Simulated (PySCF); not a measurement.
# Ac(77+): ionisation energy

Ac(77+) [Ne] 3s2 (1S) → Ac(78+) [Ne] 3s1 (2S), as a difference of total energies. Calculation: PySCF 2.14, in an uncontracted even-tempered set (16 s from 27 bohr⁻², ratio 2.5; 12 p from 36 bohr⁻², ratio 2.5; 4 d from 130 bohr⁻², ratio 2.7; 4 f from 190 bohr⁻², ratio 2.7); the spin-free X2C one-electron Hamiltonian (Gaussian nucleus). Correlated levels: outer shells: 1s2 frozen; virtual orbitals above 40 to 60 times the deepest correlated orbital energy dropped. The calculations carry no spin-orbit coupling.

```
                method  ionisation energy (eV)
                   UHF                 11039.4
                   LDA                 11045.0
                   PBE                 11052.0
                  PBE0                 11049.1
                r2SCAN                 11038.8
                 TPSSh                 11046.9
                   M06                 11045.6
    MP2 (outer shells)                 11042.5
SCS-MP2 (outer shells)                 11042.8
```

Q: How much does correlation contribute at MP2 (outer shells)?

A: 11042.5 − (11039.4) = 3.1 eV, measured against UHF.

Breit and QED terms and the two-electron picture change are absent.

For comparison: 11030 ± 120 eV (theoretical estimate listed by NIST; NIST Atomic Spectra Database, ionization energies).
